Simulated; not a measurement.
Someone proposes this structure and relaxes it. FH5O2Si2 (intended: SMILES O[Si](O)(F)[SiH3]), force-field geometry of the drawing.

```xyz
10

O     -1.3095    -1.0544     1.1520
Si    -0.7641    -0.3500    -0.3157
O     -1.5909     1.1298    -0.5884
F     -1.0750    -1.4070    -1.5919
Si     1.4347     0.0304    -0.1938
H     -1.0843    -0.3893     1.8504
H     -1.3533     1.6985     0.1868
H      1.8972     0.6298    -1.4542
H      2.1381    -1.2401     0.0358
H      1.7071     0.9522     0.9189
```
Charge 0, spin multiplicity 1.

Where does a relaxation with PBE/def2-TZVP, restricted as run take it?

After 10 energy evaluations the energy has fallen by 10.2 kcal/mol and the intended bonds are there. The end point (Cs): first-order saddle, 175i cm⁻¹. The lowest imaginary mode moves mainly H7, H6. The symmetry of the start probably held the run here.
Displaced along the imaginary mode, the structure relaxes by a further 2.90 kcal/mol and now the bonds are those of the previous point (now against before: another conformation, F–Si–O–H torsions 37/79° against 172°). The end point (C1): minimum.

Final geometry:
Bonds (Å): O1–Si2 1.643, O1–H6 0.971, Si2–O3 1.656, Si2–F4 1.623, Si2–Si5 2.343, O3–H7 0.970, Si5–H8 1.497, Si5–H9 1.495, Si5–H10 1.495; angles (°): Si2–O1–H6 116.9, O1–Si2–O3 107.5, O1–Si2–F4 111.3, O1–Si2–Si5 107.9, O3–Si2–F4 107.0, O3–Si2–Si5 115.2, F4–Si2–Si5 108.0, Si2–O3–H7 116.6, Si2–Si5–H8 109.0, Si2–Si5–H9 110.8, Si2–Si5–H10 110.0, H8–Si5–H9 108.8, H8–Si5–H10 108.7, H9–Si5–H10 109.4.

Bonds are judged by distance (1.2 times the sum of covalent radii, 1.32 for bridging hydrogen, 1.5 where pieces are held stiffly; atoms across a flat four-ring of two O, N, S or halogen bridges, and doubly bridged s-block atoms, are not joined).
